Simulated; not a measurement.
Results of a calculation; reference values are marked as such.
Neutral rutherfordium inside a hard spherical wall (all orbitals vanish at R), configuration held at [Rn] 5f14 6d2 7s2 and not refilled when levels cross. Code: a radial shooting solver on a logarithmic mesh with Libxc functionals. Model: scalar-relativistic Kohn-Sham, PBE, spin-polarised, spherical densities, point nucleus; open shells are filled with parallel spins first (spin-orbit coupling, left out, can overturn this in heavy ions). Eigenvalues in eV for spin up, with the zero of energy where the potential of the charges vanishes at infinity; a dash marks a level that is unbound or too diffuse for the functional's potential to be trusted. A positive occupied level is held by the wall or, in an anion where self-interaction has pushed it up, behind a barrier. The pressure on the wall is -dE/dV.

| R (bohr) | E (hartree) | kinetic (hartree) | e(6p) | e(5f) | e(7s) | e(6d) | e(7p, empty) | e(7d, empty) | pressure (GPa) |
|---|---|---|---|---|---|---|---|---|---|
| free | -38524.8073 | 48611.139 | -33.546 | -17.383 | -6.228 | -2.484 | -1.361 | - | 0 |
| 12 | -38524.8072 | 48611.140 | -33.525 | -17.362 | -6.214 | -2.467 | -1.295 | 1.880 | 0.00228 |
| 10 | -38524.8063 | 48611.148 | -33.449 | -17.284 | -6.162 | -2.402 | -1.125 | 2.998 | 0.0247 |
| 8 | -38524.7991 | 48611.202 | -33.096 | -16.919 | -5.904 | -2.095 | -0.484 | 5.521 | 0.318 |
| 7 | -38524.7833 | 48611.306 | -32.589 | -16.393 | -5.497 | -1.642 | 0.391 | 8.065 | 1.23 |
| 4 | -38524.0721 | 48614.552 | -25.715 | -8.900 | 4.460 | 6.251 | 18.110 | 40.704 | 139 |
| 3.5 | -38523.3571 | 48617.632 | -22.151 | -4.838 | 12.351 | 11.296 | 30.789 | 59.685 | 398 |
| 3 | -38521.6713 | 48624.885 | -15.697 | 2.411 | 28.568 | 20.814 | 54.974 | 92.996 | 1350 |
| 2.5 | -38517.0661 | 48644.118 | -1.776 | 16.913 | 65.752 | 41.269 | 105.73 | 157.74 | 5700 |
| 1.5 | -38438.6228 | 48928.924 | 164.54 | 137.33 | 462.26 | 262.89 | 577.28 | 691.21 | 268000 |

Time and hardware: 10 timed runs behind this took 0.38 to 0.49 s of wall time each (median 0.46 s), on one thread of Intel Xeon Platinum 8375C. The hosts were shared, so the times are rough.
